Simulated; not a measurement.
Harmonic frequencies (cm⁻¹) at PBE0-D4/def2-TZVP from the program: 72, 126, 142, 201, 248, 439, 517, 597, 626, 701, 726, 842, 854, 863, 1092, 1134, 1143, 1257, 1395, 1451, 1454, 1457, 1487, 1512, 2135, 2146, 2976, 3058, 3058, 3097, 3147, 3151, 3592.

Each molecule was computed in one conformer, which needn't be the lowest.

(1) Which molecule is it?
A. `C=C[CH2][GeH]([F])[F]`
B. `CC[NH][GeH3]`
C. `C[N](C)[GeH3]`
D. `C[NH][GeH2][CH3]`

Results:

(1) D.

Wall times of runs on species here: PBE0-D4/def2-TZVP vibrational analysis (4 runs), 75 s to 3.4 min each. They ran on 2 to 4 threads of AMD EPYC 7R13 or Arm Neoverse V1 (where recorded), plus one NVIDIA H100 GPU for 2 of the runs. Some shared hosts and GPUs; development build.
